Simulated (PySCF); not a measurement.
PySCF 2.14 output of an unrestricted r2SCAN calculation on a single atom or ion in aug-cc-pwCVTZ-DK3 with one added diffuse shell each of s, d, f type (12s10p9d6f1g, 138 functions), with scalar relativity by spin-free X2C-1e:

```
SCF conv_tol = 1e-09
number electrons alpha = 43  beta = 41
    J. W. Furness, A. D. Kaplan, J. Ning, J. P. Perdew, and J. Sun.,  J. Phys. Chem. Lett. 11, 8208-8215 (2020)
    J. W. Furness, A. D. Kaplan, J. Ning, J. P. Perdew, and J. Sun.,  J. Phys. Chem. Lett. 11, 9248-9248 (2020)
    J. W. Furness, A. D. Kaplan, J. Ning, J. P. Perdew, and J. Sun.,  J. Phys. Chem. Lett. 11, 8208-8215 (2020)
    J. W. Furness, A. D. Kaplan, J. Ning, J. P. Perdew, and J. Sun.,  J. Phys. Chem. Lett. 11, 9248-9248 (2020)
cycle= 1 E= -22870.7741554126  delta_E= -0.0196  |g|= 0.184  |ddm|= 1.18
cycle= 2 E= -22870.7748994028  delta_E= -0.000744  |g|= 0.122  |ddm|= 0.358
cycle= 3 E= -22870.7756094353  delta_E= -0.00071  |g|= 0.0149  |ddm|= 0.124
cycle= 4 E= -22870.7756386544  delta_E= -2.92e-05  |g|= 0.000808  |ddm|= 0.0152
cycle= 5 E= -22870.7756389921  delta_E= -3.38e-07  |g|= 0.000162  |ddm|= 0.00255
cycle= 6 E= -22870.7756390047  delta_E= -1.26e-08  |g|= 2.24e-05  |ddm|= 0.000481
cycle= 7 E= -22870.775639005  delta_E= -3.06e-10  |g|= 2.81e-06  |ddm|= 8.59e-05
converged SCF energy = -22870.775639005  <S^2> = 2.0055691  2S+1 = 3.0037105
```

The run itself started from symmetry-adapted Hartree-Fock orbitals and held the occupation by maximum overlap, on a logarithmic radial grid, so the iterations belong to that start.

Problem. Which element, charge and spin multiplicity is this?

Solution. At⁺ (astatine, charge +1), multiplicity 3; the state was [Xe] 4f14 5d10 6s2 6p4, high-spin 3P determinant.

Spin-orbit coupling is strong in this species (close to jj coupling), so the high-spin LS determinant is a model state, not a physical level.

Cost: the PySCF run behind this took 7.6 s on one thread of Intel Xeon 6975P-C. The host was shared with other jobs, which can slow a run. Work shared with other runs, such as the integrals, isn't counted.
